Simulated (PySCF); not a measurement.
Species: Zr(C5H4Me)(NH2)3, C6H13N3Zr (singlet state).
Geometry (PBE0-D3(BJ)/def2-SVP, Å), atoms numbered from 1 in this order:
```
atom  x, y, z in Å
Zr1   -0.1464    0.3940   -0.8940
C2     0.2803   -0.7197    1.3688
C3     0.8059   -2.1183    1.4288
C4     1.0462    0.4713    1.3499
C5     0.1594    1.5803    1.3327
C6    -1.1612    1.0794    1.3496
C7    -1.0889   -0.3343    1.3526
H8     0.1822   -2.8053    0.8391
H9     0.8235   -2.4863    2.4681
H10    1.8325   -2.1783    1.0392
H11    2.1346    0.5252    1.3527
H12    0.4505    2.6306    1.3103
H13   -2.0746    1.6721    1.3312
H14   -1.9387   -1.0175    1.3581
N15    1.7040    0.4827   -1.7763
H16    2.5887    0.0773   -1.4825
H17    1.8894    1.1045   -2.5608
N18   -1.2029    1.9352   -1.7365
H19   -1.8173    1.7863   -2.5345
H20   -1.3482    2.8835   -1.4002
N21   -0.9745   -1.3092   -1.6839
H22   -0.5458   -1.7757   -2.4808
H23   -1.7413   -1.8881   -1.3531
```

The closed-shell ground state was solved at several levels (PySCF, density fitting, gas phase). Atoms past krypton carry effective core potentials; spin–orbit coupling is left out.

```json
{"level": "wB97X-D/pcSseg-1 (def2-TZVP on Zr)", "basis functions": "258", "total energy (Eh)": "-447.7546", "HOMO (eV)": "-8.23", "LUMO (eV)": "1.83", "gap (eV)": "10.06", "dipole (D)": "0.32"}
{"level": "PBE0/pcSseg-1 (def2-TZVP on Zr)", "basis functions": "258", "total energy (Eh)": "-447.3958", "HOMO (eV)": "-6.42", "LUMO (eV)": "0.12", "gap (eV)": "6.54", "dipole (D)": "0.32"}
```

Problem. Estimate the row for wB97X-D/def2-SVPD, a basis of 318 functions; the other rows only guide the guess.

Solution. Total energy -447.5299 Eh, HOMO -8.29 eV, LUMO 1.64 eV, gap 9.93 eV, dipole 0.42 D.

Problem. Over all these levels, which gives the widest orbital gap and which the narrowest?

Solution. wB97X-D/pcSseg-1 (def2-TZVP on Zr) (range-separated hybrid) has the widest, 10.06 eV, and PBE0/pcSseg-1 (def2-TZVP on Zr) (global hybrid, 25 % exact exchange) the narrowest, 6.54 eV. The two share the basis. From the narrowest to the widest the HOMO moves by -1.81 eV and the LUMO by +1.71 eV.

Problem. How far do the dipole and the HOMO energy spread over the levels?

Solution. The dipole runs from 0.32 to 0.42 D (mean 0.36 D) and the HOMO from -8.29 to -6.42 eV.

Note: wB97X-D ran without an empirical dispersion term, which enters the total energy and its gradient alone.

Wall time of the runs with 23 atoms in the input: wB97X-D/pcSseg-1 Zr:def2-TZVP NMR shielding, 4.4 min; PBE0/pcSseg-1 Zr:def2-TZVP NMR shielding, 4.4 min; TDDFT wB97X-D/def2-SVPD, 7.9 min. They ran on one thread of Intel Xeon at 2.5 GHz. Each time covers all that its run computed. The hosts were shared, so the times are rough.
